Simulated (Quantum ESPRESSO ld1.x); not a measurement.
All-electron atom: Fm XXXVII in [Kr] 4d10 4f14 5s2 5p2. All-electron calculation, Dirac Kohn-Sham, PBEsol, spin-unpolarised, spherical densities, point nucleus; open shells are shared between the two j in proportion to 2j + 1. Program: ld1.x of Quantum ESPRESSO 7.5.

Normalised radial functions P(r) = r R(r) (large component), r in bohr:

r,4d5/2,4f5/2,5s1/2
0.0009594,0.0000,0.0000,0.2186
0.001249,0.0001,0.0000,0.2516
0.001614,0.0002,0.0000,0.2848
0.002101,0.0004,0.0000,0.3181
0.002714,0.0009,0.0000,0.3461
0.003535,0.0018,0.0000,0.3651
0.004566,0.0036,0.0001,0.3667
0.005945,0.0075,0.0001,0.3412
0.00768,0.0149,0.0003,0.2795
0.01,0.0299,0.0008,0.1678
0.01292,0.0572,0.0019,0.0098
0.01682,0.1088,0.0046,-0.1926
0.02173,0.1956,0.0109,-0.3910
0.02829,0.3414,0.0256,-0.5273
0.03655,0.5508,0.0568,-0.5036
0.04759,0.8288,0.1233,-0.2459
0.06147,1.1009,0.2473,0.2002
0.08004,1.2450,0.4708,0.6483
0.1034,1.0602,0.8045,0.7264
0.1346,0.3880,1.2497,0.2013
0.1739,-0.6352,1.6805,-0.6416
0.2265,-1.6340,1.9416,-1.0609
0.2925,-2.0270,1.8566,-0.4313
0.3809,-1.6684,1.4143,0.8899
0.4921,-0.9417,0.8306,1.6912
0.6407,-0.3327,0.3360,1.4058
0.8276,-0.0706,0.0886,0.6365
1.078,-0.0070,0.0121,0.1424
1.392,-0.0003,0.0008,0.0150
1.813,0.0000,0.0000,0.0005

4d5/2: eigenvalue -2074.7 eV, 1 radial node at r = 0.149 bohr, <r> = 0.313 bohr, 90 % of the charge inside 0.459 bohr. 4f5/2: eigenvalue -1687.3 eV, 0 radial nodes, <r> = 0.292 bohr, 90 % of the charge inside 0.444 bohr. 5s1/2: eigenvalue -1460.2 eV, 4 radial nodes at r = 0.0131, 0.0553, 0.143, 0.320 bohr, <r> = 0.525 bohr, 90 % of the charge inside 0.732 bohr.

Time and hardware: the run behind this took 0.68 s of wall time on one thread (processor not recorded).
